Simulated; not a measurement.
All-electron atom: the rubidium ion Rb2+ in [Ar] 3d9 4s2 4p6 (not the ground configuration).

Calculated with a radial shooting solver on a logarithmic mesh with Libxc functionals: Dirac Kohn-Sham, PW91, spin-unpolarised, spherical densities, point nucleus; open shells are shared between the two j in proportion to 2j + 1.

Energy parts (hartree):
| part | energy |
|---|---|
| total | -2977.32575 |
| kinetic | 3062.47063 |
| electron-nucleus | -7148.07366 |
| Hartree | 1208.32713 |
| exchange-correlation | -100.04985 |

Orbitals (lengths in bohr, moments of r in powers of bohr; <r^-3> diverges for s and p1/2):
orbital,occ.,eigenvalue (hartree),<r>,<1/r>,<r^-3>
1s1/2,2,-553.7825,0.04029,37.88,-
2s1/2,2,-75.26304,0.1775,8.503,-
2p1/2,2,-68.40607,0.1522,8.474,-
2p3/2,4,-66.17168,0.1563,8.162,1566
3s1/2,2,-12.22738,0.5062,2.850,-
3p1/2,2,-9.77058,0.5058,2.742,-
3p3/2,4,-9.42626,0.5159,2.668,243.9
3d3/2,3.6,-5.13809,0.5093,2.450,33.13
3d5/2,5.4,-5.07832,0.5128,2.431,31.94
4s1/2,2,-1.96829,1.378,0.9778,-
4p1/2,2,-1.35414,1.553,0.8578,-
4p3/2,4,-1.31389,1.583,0.8386,28.59
4d3/2,0,-0.50153,2.417,0.5401,1.716
5s1/2,0,-0.50007,3.515,0.3666,-
4d5/2,0,-0.49854,2.431,0.5367,1.652

The highest occupied level is 4p3/2 at -35.753 eV. Summed over all electrons, <r^2> = 26.89 bohr^2, which gives a Langevin (diamagnetic) susceptibility term of -21.3 x 10^-6 cm^3/mol. The density falls to 0.001 e/bohr^3 at r = 3.37 bohr.

Time and hardware: the run behind this took 0.12 s of wall time on one thread (processor not recorded).
